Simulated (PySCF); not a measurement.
Choosing a molecule for a target property.

All species are isolated and taken at one optimised geometry, non-relativistic unless stated; the electronic structure was computed with PySCF and density fitting.

Dipoles, sizes and rotational constants follow the conformer. The torsions of the flexible species, by atom-mapped SMILES:
- `[CH2:1]=[CH:2]/[CH:3]=[N:4]\[NH:5][SiH3:6]`: C1–C2–C3–N4 180°, C3–N4–N5–Si6 180°
- `[CH3:1][S:2][CH2:3][P:4]([CH3:5])[SiH3:6]`: C1–S2–C3–P4 62°, S2–C3–P4–C5 168°

The conformers of `[H]/N=C1/C[C@@H](F)[C@H](C#C)C1` aren't listed.

Problem. Wanted: lowest singlet excitation below 5.3 eV (TDDFT wB97X-D/def2-SVPD) and HOMO–LUMO gap above 9 eV (wB97X-D/def2-SVPD), at GFN2-xTB geometries. Which candidate meets both?
A. `C[C@@H]1CC[P@@]1(C)=O`
B. `C=C/C=N\N[SiH3]`
C. `[H]/N=C1/C[C@@H](F)[C@H](C#C)C1`
D. `CSCP(C)[SiH3]`

Solution. C. Computed values:
```csv
species,lowest singlet excitation,HOMO–LUMO gap
C=C/C=N\N[SiH3],4.89 eV,8.60 eV
[H]/N=C1/C[C@@H](F)[C@H](C#C)C1,5.20 eV,10.69 eV
CSCP(C)[SiH3],5.38 eV,9.89 eV
C[C@@H]1CC[P@@]1(C)=O,7.47 eV,11.37 eV
```

Timing: 4 timed runs behind this (TDDFT wB97X-D/def2-SVPD; inputs of 14 to 18 atoms) needed 44 to 95 s of wall time each, on one thread of Arm Neoverse V1 or Intel Xeon Platinum 8259CL (where recorded). Some hosts were shared with other jobs.
